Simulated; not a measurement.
A set of 12 reactions (ligand exchange), with CCSD(T)/CBS values in kJ/mol:

```csv
reaction,ΔE
`BBB[SeH]` + HCl → `ClB[SeH]` + `BB`,-70.6
`[OH][Ti]([F])([F])[SH]` + HCl → `[F][Ti]([F])([SH])[Cl]` + H₂O,-21.6
`[CH3][Sn][OH]` + H₂S → `[CH3][Sn][SH]` + H₂O,-43.4
`[OH][Ti-]1([F])([F])[O]C=CC=[O+]1` + `C[SeH]` → `C[Se][Ti]([OH])([F])[F]` + `O=C/C=C\O`,66.2
`Cl[Si](Cl)(Cl)[TeH]` + `OB(O)O` → `OB(O)O[Si](Cl)(Cl)Cl` + H₂Te,-48.9
`N[SiH2]SS` + `NCN` → `NCN[SiH2]N` + `SS`,9.7
`N=C(F)[SiH](F)[SiH3]` + `O[SiH3]` → `F[SiH]([SiH3])O[SiH3]` + `N=CF`,-127.4
`[SiH3][C@H]1O[C@@H]1I` + `N[SiH](O)F` → `O[SiH](F)N[SiH3]` + `IC1CO1`,-60.6
`CC(C)[SiH]` + HCl → `[SiH]Cl` + `CCC`,-145.6
`BC([SiH3])B[SiH3]` + `NC(=O)S` → `O=C(S)N[SiH3]` + `BC(B)[SiH3]`,-69.9
`BB(O)S` + NH₃ → `BB(N)O` + H₂S,-32.4
`[CH3][Al]([SiH3])[Br]` + NH₃ → `[CH3][Al]([NH2])[Br]` + SiH₄,-90.7
```

Calculated with an electronic-structure code (gas phase, PBE0-D4/def2-TZVP geometries, no zero-point term in ΔE). CCSD(T)/CBS is the MP2 limit (def2-TZVPP, def2-QZVPP) plus CCSD(T) − MP2 in def2-TZVPP, frozen cores. This one scheme is used for every species. Functionals use def2-TZVPP. B3LYP here is the variant with VWN-RPA as its local correlation; programs differ in this. Elements past krypton have def2 core potentials. For Br, I, Se, Sn, Te, Ti outer-core shells are correlated without core-valence functions, which leaves a few kJ/mol of doubt a bond. Scalar relativity is left out up to krypton. One conformer a species, not always the lowest.

Task: Give the mean, mean absolute and largest difference (level minus CCSD(T)/CBS, kJ/mol) for: PBE0-D4, ωB97M-V, B2PLYP, PBE, PBE0, B3LYP, MP2/def2-TZVPP, SCS-MP2/def2-TZVPP, CCSD/def2-TZVPP, CCSD(T)/def2-TZVPP, HF/def2-QZVPP, MP2/def2-QZVPP, SCS-MP2/def2-QZVPP, HF/CBS(def2). (Best estimate.)

Result: Computed: 
| level | mean | mean absolute | largest |
| --- | --- | --- | --- |
| PBE0-D4 | 4.2 | 7.4 | 16.5 |
| ωB97M-V | -0.6 | 3.2 | -7.8 |
| B2PLYP | -3.5 | 4.8 | -10.4 |
| PBE | 6.5 | 10.9 | -26.4 |
| PBE0 | 3.4 | 6.6 | -15.1 |
| B3LYP | -2.7 | 4.9 | -16.1 |
| MP2/def2-TZVPP | -3.3 | 4.7 | -16.8 |
| SCS-MP2/def2-TZVPP | -4.5 | 6.0 | -11.6 |
| CCSD/def2-TZVPP | -1.5 | 5.6 | -15.3 |
| CCSD(T)/def2-TZVPP | -0.6 | 2.6 | -11.5 |
| HF/def2-QZVPP | -11.1 | 19.8 | -38.9 |
| MP2/def2-QZVPP | -3.3 | 5.6 | -17.3 |
| SCS-MP2/def2-QZVPP | -4.5 | 5.2 | -11.2 |
| HF/CBS(def2) | -11.2 | 19.9 | -38.9 |

The largest T1 diagnostic in the set is 0.025, for `[F][Ti]([F])([SH])[Cl]` (customary mark 0.02).

CCSD(T)/CBS is a level of theory with its own doubt, and the functionals carry their triple-zeta basis error, so these figures describe this set and don't rank the functionals.

Wall times of runs on species here (2 to 15 atoms): PBE0-D4/def2-TZVPP single point (43 runs), 0.2 to 8 s each on 2 to 4 threads, plus one NVIDIA H100 GPU for 3 of the runs; wB97M-V/def2-TZVPP single point (43 runs), 0.55 to 20 s each on 2 to 4 threads, plus one NVIDIA H100 GPU for 3 of the runs; PBE0-D4/def2-TZVP relaxation (43 runs), 0.6 s to 2.2 min each on 2 to 4 threads, plus one NVIDIA H100 GPU for 4 of the runs; PBE0-D4/def2-TZVP vibrational analysis (33 runs), 0.8 s to 3.9 min each on 2 to 4 threads, plus one NVIDIA H100 GPU for one of the runs. They ran on various AMD EPYC, Arm Neoverse and Intel Xeon processors (where recorded). Some hosts and some GPUs were shared, and the program was a development build.
